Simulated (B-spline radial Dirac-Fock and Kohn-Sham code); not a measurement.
## Run log: Db³⁺

ΔSCF core binding energies without Breit or QED terms, calculated with a radial B-spline solver.

Input (task.json):

```json
{"items": [{"Z": 105, "q": 3, "cfg": [[1, 0, 2], [2, 0, 2], [2, 1, 6], [3, 0, 2], [3, 1, 6], [3, 2, 10], [4, 0, 2], [4, 1, 6], [4, 2, 10], [4, 3, 14], [5, 0, 2], [5, 1, 6], [5, 2, 10], [5, 3, 14], [6, 0, 2], [6, 1, 6], [6, 2, 2]], "A": 268, "rrms": 5.9599, "do": "settings", "holes": ["K", "L3", "M5"],
  "settings": [{"rel": "dirac", "method": "hf", "nuc": "fermi", "radius_factor": 2.0, "rmax": 45.0, "h": 0.3, "order": 8, "points": 10, "c_factor": 1.0, "maxit": 60, "damp": 0.5, "ndamp": 3, "tol": 1e-08}]}]}
```

Command: `python xray2_run.py task.json out`

Ground-state iterations:

```
iter   energy (Ha)        error
   1   -39591.03778901  6.49e+00
   2   -39596.09585052  3.56e-01
   3   -39596.38041312  1.38e-01
   4   -39596.41430197  5.79e-02
   5   -39596.41878866  1.19e-02
   6   -39596.41923074  1.36e-03
   7   -39596.41923820  1.06e-04
   8   -39596.41923830  8.97e-05
   9   -39596.41923841  5.75e-06
  10   -39596.41923841  1.90e-07
```

The ground state converged in 10 iterations, with total energy -39596.41924 Ha, virial ratio 1.75839 and highest orbital energy -31.37 eV. ΔSCF binding energies: K (1s) 160932.2 eV, L3 (2p3/2) 23523.2 eV, M5 (3d5/2) 5200.0 eV.
